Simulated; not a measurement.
Successive ionisation energies (eV) of one element, from differences of total energies of ions in their ground configurations, starting at charge 44: 2294.4, 2359.7, 2425.4, 2491.4, 2557.6, 2899.2, 2964.1, 3028.4, 3111.7, 3178.0, 3243.5, 3591.7, 3667.0, 6031.3, 6183.7, 6337.1, 6491.1, 6645.7, 6845.6, 7006.1, 7167.5, 7329.6. Calculated with a radial shooting solver on a logarithmic mesh with Libxc functionals: scalar-relativistic Kohn-Sham, PBE, spin-polarised, spherical densities, finite nucleus; open shells are filled with parallel spins first (spin-orbit coupling, left out, can overturn this in heavy ions); Fermi nuclear charge, rms radius 5.5391 fm. Which element is it?

Answer. Astatine (Z = 85). The first species listed is At44+ in [Kr] 4d5, the last At65+ in [Ar] 3d2.

Cost: 23 timed runs behind this took 0.16 to 0.27 s of wall time each (median 0.2 s), on one thread (processor not recorded).
